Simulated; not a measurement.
Consider the formal exchange of groups at a C–Si bond: `Cl[SiH2]C[SiH2]Cl` + `N=CO` → `N=C(O)C[SiH2]Cl` + `[SiH3]Cl`.

Computed with an electronic-structure code on PBE0-D4/def2-TZVP structures; ΔE is electronic, products minus reactants. CBS: MP2 limit from def2 TZ/QZ plus the TZ coupled-cluster correction, frozen cores. This one scheme is used for every species. DFT in def2-TZVPP. B3LYP here is the variant with VWN-RPA as its local correlation; programs differ in this. One conformer a species, not always the lowest.

Q: Is it downhill or uphill in electronic energy at CCSD(T)/CBS, and by how much? (An estimate is asked.)

A: Computed: Uphill: ΔE = +33.2 kJ/mol.

Q: What do these levels give: PBE-D4, r2SCAN-D4, PBE0-D4, B3LYP-D4, ωB97M-V, B2PLYP, B3LYP, HF/def2-TZVPP, CCSD/def2-TZVPP, HF/def2-QZVPP, MP2/def2-QZVPP, MP2/CBS(def2)? (Estimate.)

A: Computed: PBE-D4 33.3, r2SCAN-D4 32.7, PBE0-D4 32.9, B3LYP-D4 31.5, ωB97M-V 32.7, B2PLYP 31.7, B3LYP 30.7, HF/def2-TZVPP 26.3, CCSD/def2-TZVPP 31.1, HF/def2-QZVPP 26.6, MP2/def2-QZVPP 34.3, MP2/CBS(def2) 34.9 kJ/mol.

Largest T1 diagnostic among the species: 0.014.

In def2-TZVPP, CCSD(T) changes the Hartree–Fock value by +5.2 kJ/mol (the triples alone add +0.4 kJ/mol) and MP2 changes it by +6.9 kJ/mol.

Wall times of runs on species here (5 to 12 atoms): PBE0-D4/def2-TZVPP single point (4 runs), 0.85 to 13 s each on 2 threads, plus one NVIDIA H100 GPU for one of the runs; CCSD(T)/def2-QZVPP single point (2 runs), 24 s to 9.2 min each on 2 threads. They ran on AMD EPYC 7R13 or Arm Neoverse V2 (where recorded). Some hosts and some GPUs were shared, and the program was a development build.
